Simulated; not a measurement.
H, configuration 2p1 (not the ground configuration).

Calculated with a radial shooting solver on a logarithmic mesh with Libxc functionals: scalar-relativistic Kohn-Sham, revPBE, spin-polarised, spherical densities, finite nucleus; open shells are filled with parallel spins first; Gaussian nuclear charge, rms radius 0.8783 fm.

Energy parts (eV):
total: -3.533
kinetic: 3.434
electron-nucleus: -6.828
Hartree: 2.508
exchange-correlation: -2.647

Orbitals (lengths in bohr, moments of r in powers of bohr; r(90%) holds 90 % of the orbital's charge):
1s up: occ. 0; eigenvalue (eV) -10.3961; r(90%) 2.94
2p up: occ. 1; eigenvalue (eV) -1.7646; r(90%) 7.83

The highest occupied level is 2p up at -1.765 eV. The configuration is held as typed, so some empty levels lie below it. Summed over all electrons, <r^2> = 29.19 bohr^2, which gives a Langevin (diamagnetic) susceptibility term of -23.1 x 10^-6 cm^3/mol.

Run time: the run behind this took 0.07 s on one thread (processor not recorded).
